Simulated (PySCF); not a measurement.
Someone meant to run PBE0/cc-pVDZ (PySCF) on C$_{3}$H$_{5}$, doublet, at a GFN2-xTB geometry.

The PySCF input:
```python
from pyscf import gto, scf, dft

mol = gto.Mole()
mol.atom = '''
C     1.32517045    0.17996425   -0.00948946
C     0.06095864    0.44136230   -0.01602886
H     2.25652235    0.69360547   -0.03009773
H    -0.31124892    1.47566041   -0.05242127
C    -1.04589578   -0.57280156    0.02299841
H    -0.64250733   -1.58055333    0.05836424
H    -1.67008190   -0.40821458    0.90058097
H    -1.67408412   -0.47164793   -0.86130678
H    -1.67408412   -0.47164793   -0.86130678
'''
mol.basis = 'cc-pvdz'
mol.charge = 0
mol.spin = 1
mol.verbose = 4
mol.build()

mf = dft.UKS(mol)
mf.xc = 'pbe0'
mf.kernel()
```

What the program printed (banner, timings and long lists left out):

```
Traceback (most recent call last):
  File "input.py", line 19, in <module>
  File "site-packages/pyscf/gto/mole.py", line 2604, in build
  File "site-packages/pyscf/gto/mole.py", line 2392, in nelec
RuntimeError: Electron number 24 and spin 1 are not consistent
Note mol.spin = 2S = Nalpha - Nbeta, not 2S+1
```

**Question.** Diagnose this run.

**Answer.** The line of atom 8 was pasted twice. The program stops before any SCF cycle: `RuntimeError: Electron number 24 and spin 1 are not consistent`. Mend: delete the second copy.
```diff
 mol.atom = '''
-C     1.32517045    0.17996425   -0.00948946
-C     0.06095864    0.44136230   -0.01602886
-H     2.25652235    0.69360547   -0.03009773
-H    -0.31124892    1.47566041   -0.05242127
-C    -1.04589578   -0.57280156    0.02299841
-H    -0.64250733   -1.58055333    0.05836424
-H    -1.67008190   -0.40821458    0.90058097
-H    -1.67408412   -0.47164793   -0.86130678
-H    -1.67408412   -0.47164793   -0.86130678
+    C     1.325170    0.179964   -0.009489
+    C     0.060959    0.441362   -0.016029
+    H     2.256522    0.693605   -0.030098
+    H    -0.311249    1.475660   -0.052421
+    C    -1.045896   -0.572802    0.022998
+    H    -0.642507   -1.580553    0.058364
+    H    -1.670082   -0.408215    0.900581
+    H    -1.674084   -0.471648   -0.861307
 '''
```
The mended run converges to -117.07475 Eh.
